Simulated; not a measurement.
Cost and result up the ladder for trans-NiI2(py)2 (C10H10I2N2Ni) (25 atoms). Total charge 0; singlet. Geometry: PBE-D4/def2-SVP.

```
atom   x (Å)   y (Å)   z (Å)
  C1   2.150   1.230   1.335
  C2   2.809   1.893   2.373
  C3   2.113   2.172   3.557
  C4   0.769   1.786   3.650
  C5   0.166   1.151   2.562
  C6  -0.134  -1.299  -2.497
  C7  -0.734  -1.939  -3.584
  C8  -2.116  -2.175  -3.561
  C9  -2.849  -1.744  -2.446
 C10  -2.186  -1.087  -1.407
 I11  -1.264   2.142  -0.526
 I12   1.289  -2.117   0.564
 N13   0.848   0.873   1.427
 N14  -0.849  -0.873  -1.429
Ni15   0.000   0.000   0.000
 H16   2.662   0.962   0.401
 H17   3.864   2.176   2.246
 H18   2.611   2.684   4.395
 H19   0.177   1.979   4.556
 H20  -0.893   0.858   2.576
 H21   0.950  -1.124  -2.456
 H22  -0.111  -2.257  -4.432
 H23  -2.614  -2.687  -4.398
 H24  -3.934  -1.902  -2.376
 H25  -2.724  -0.700  -0.531
```

The program on 2 threads of AMD EPYC 7R13 on a shared host and a share (18 GiB) of an NVIDIA H100 80GB HBM3. Times are rough, and most runs start from the orbitals of an earlier one. No level here is sound enough to serve as a yardstick. Binding counts from free atoms at the same level (C triplet, I doublet, N quartet, Ni triplet, H doublet; other spins of the atoms weren't run), without zero-point energy or a counterpoise term.

In the def2 sets I takes a core potential; there is no spin–orbit coupling. Single mean-field runs in def2-TZVP are fitted with def2-universal-jkfit. No other spin state of charge 0 was run.

Run but left out: MP2/def2-TZVP (restricted singlet, unstable towards broken spin symmetry).

```json
{"level": "PBE-D4/def2-SVP", "functions": "301", "wall time": "3.5 s"}
{"level": "PBE0-D4/def2-SVP", "functions": "301", "wall time": "4.1 s"}
{"level": "r2SCAN-D4/def2-TZVP", "functions": "577", "wall time": "4.9 s"}
{"level": "PBE-D4/def2-TZVP (with forces)", "functions": "577", "wall time": "5.5 s"}
{"level": "PBE0-D4/def2-TZVP", "functions": "577", "wall time": "5.5 s"}
{"level": "B97M-V/def2-TZVP", "functions": "577", "wall time": "8 s"}
```

Task: Estimate what each level gives for the binding energy per atom (eV).

Result: 
| level | binding energy per atom (eV) | remarks |
| --- | --- | --- |
| PBE-D4/def2-SVP | 4.93 | restricted SCF unstable in HF |
| PBE0-D4/def2-SVP | 4.78 | restricted SCF unstable in HF |
| r2SCAN-D4/def2-TZVP | 4.67 | restricted SCF unstable in HF |
| PBE-D4/def2-TZVP (with forces) | 4.84 | restricted SCF unstable in HF |
| PBE0-D4/def2-TZVP | 4.69 | restricted SCF unstable in HF |
| B97M-V/def2-TZVP | 4.63 | restricted SCF unstable in HF |
